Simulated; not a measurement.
## Which method gave which barrier?

Saddle point of C3H8Si, singlet (CH₆Si ([CH3][SiH3]) + C₂H₂ (C#C) → C₃H₈Si (CC=C[SiH3]); bonds formed: Si1–C6, C2–C7; bonds broken: Si1–C2), PBE0-D4/def2-TZVP structure:

```xyz
12
angstrom
Si -0.6868 0.4375 0.7375
C 0.1544 -1.2635 0.0025
H -1.7652 0.2830 -0.3088
H -1.6812 0.4746 1.8917
H 0.5136 0.5655 1.6456
C 0.3101 1.5374 -0.5838
C 0.8101 0.4648 -1.0117
H -0.4454 -1.7782 0.7764
H -0.1845 -1.6765 -0.9462
H 1.1905 -1.5061 0.2332
H 0.3533 2.5934 -0.7867
H 1.4311 -0.1318 -1.6496
```

Basis: def2-TZVPP, with def2-QZVPP for the basis limit; cores frozen in the correlated methods. Extrapolation: Hartree–Fock as exp(−7.88 √X), correlation as X^−2.97. Four methods, as single points on the PBE0-D4 structures, gave these electronic barriers from the start structure: 2.118, 2.761, 3.192, 4.184 eV.

Question: The methods were, in alphabetical order, CCSD(T), HF, PBE0-D4, SPW92. Which gave which? (Judge from chemistry; the calculation decides.)

Answer: By the calculation: SPW92 2.118; PBE0-D4 2.761; CCSD(T) 3.192; HF 4.184 eV. For comparison, CCSD(T) at an estimated basis limit (MP2 extrapolated from triple and quadruple zeta, plus CCSD(T) − MP2 in triple zeta) gives 3.159 eV.

The T1 diagnostic stays at or below 0.022.

Labels in which every atom is bracketed show which atoms are joined, not bond orders.

For scale, one of the runs: CCSD(T)/def2-TZVPP, 247 basis functions (an equivalent command: `dft run in.yaml --threads 4`). Hardware: 4 CPU threads, shared host. Wall time 95 s; peak host memory 5 GiB.
